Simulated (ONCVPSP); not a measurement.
# Plane-wave convergence, ONCV potential for Ti (Z = 22)

Ti, optimised norm-conserving Vanderbilt (ONCV), made with ONCVPSP 4.0.1 (BLYP, fully relativistic). Core [Ne], reference 3s2 3p6 3d2 4s2. Waves: 3s+4s: rc 1.45 bohr, ncon 4, nbas 8, qcut 6.7 1/bohr, 2 projectors; 3p: rc 0.95 bohr, ncon 4, nbas 7, qcut 7.7 1/bohr, 2 projectors, debl 2.9 Ha; 3d: rc 1.70 bohr, ncon 4, nbas 9, qcut 8.7 1/bohr, 2 projectors, debl 2 Ha. Local part: polynomial inside 0.90 bohr (lpopt 5, dvloc0 1 Ha). Core correction: none.

Open shells are filled in proportion to 2j + 1.

Task: For each optimised wave give the share of its norm inside rc, the residual kinetic energy above qcut (Ha) and the cutoffs (Ha) for errors of 10, 1, 0.1 and 0.01 mHa per electron.

Result:

| wave | norm inside rc | residual KE | 10 mHa | 1 mHa | 0.1 mHa | 0.01 mHa |
| --- | --- | --- | --- | --- | --- | --- |
| 3s | 0.880 | 1.8e-04 | 13.3 | 18.9 | 31.5 | 82.6 |
| 4s | 0.035 | 5.9e-05 | 4.6 | 15.8 | 21.3 | 39.1 |
| 3p j=3/2 | 0.417 | 2.2e-03 | 14.6 | 41.0 | 138.6 | 165.0 |
| p projector 2 j=3/2 | 0.048 | 5.7e-04 | 12.8 | 18.9 | 144.4 | 222.9 |
| 3p j=1/2 | 0.425 | 2.2e-03 | 14.8 | 42.7 | 139.6 | 165.9 |
| p projector 2 j=1/2 | 0.048 | 5.3e-04 | 13.0 | 19.0 | 127.6 | 221.7 |
| 3d j=5/2 | 0.642 | 6.2e-06 | 24.2 | 29.4 | 33.3 | 37.6 |
| d projector 2 j=5/2 | 0.119 | 5.0e-05 | 26.0 | 31.9 | 36.5 | 70.5 |
| 3d j=3/2 | 0.644 | 6.2e-06 | 24.2 | 29.4 | 33.3 | 37.6 |
| d projector 2 j=3/2 | 0.119 | 5.1e-05 | 26.0 | 31.9 | 36.5 | 70.8 |

The occupied waves need 43 Ha and 140 Ha for 1 and 0.1 mHa. 1 of 4 tests not solved or not reliable.

The ONCVPSP run behind this took 4 s of wall time on one thread (processor not recorded).
